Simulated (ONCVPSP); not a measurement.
**Configuration tests for Fr (Z = 87) (ONCV)**

francium (Fr), optimised norm-conserving Vanderbilt (ONCV), made with ONCVPSP 4.0.1 (LDA (Perdew-Zunger), scalar-relativistic). Core [Xe] 4f14 5d10, reference 6s2 6p6 7s1. Waves: 6s+7s: rc 2.40 bohr, ncon 4, nbas 7, qcut 4.3 1/bohr, 2 projectors; 6p: rc 2.35 bohr, ncon 4, nbas 7, qcut 3.9 1/bohr, 2 projectors, debl 2.3 Ha; d scattering state at 0.39 Ha: rc 1.80 bohr, ncon 3, nbas 7, qcut 5 1/bohr, 2 projectors, debl 3.2 Ha; f scattering state at 0.36 Ha: rc 1.90 bohr, ncon 4, nbas 8, qcut 6.1 1/bohr, 2 projectors, debl 0.9 Ha. Local part: polynomial inside 1.80 bohr (lpopt 5, dvloc0 1 Ha). Core correction: Teter function, fcfact 3.25, rcfact 1.2.

Energies are relative to the spin-unpolarised reference configuration 6s2 6p6 7s1; without spin polarisation the order of configurations can differ from experiment.

```csv
valence configuration,charge,ΔE all-electron (eV),error AE − PS (meV)
6s2 6p6 7s0,+1,4.193,-0.2
6s2 6p6 7s0.5,+0.5,1.627,-0.1
6s2 6p5 7s1,+1,16.448,-11
```

What are ΔE and the potential's error for 6s2 6p6 7s0 7p1?

ΔE = 1.731 eV all-electron; the error (AE − PS) is +0.5 meV.

Note: ghosts flagged at negative energy: d at -20.0 eV; GHOST(+) flagged for s at 51.4 eV, p at 130.0 eV. A true bound ghost makes a file unfit for plane-wave use.

Timing: the ONCVPSP run behind this needed 6.2 s of wall time on one thread (processor not recorded).
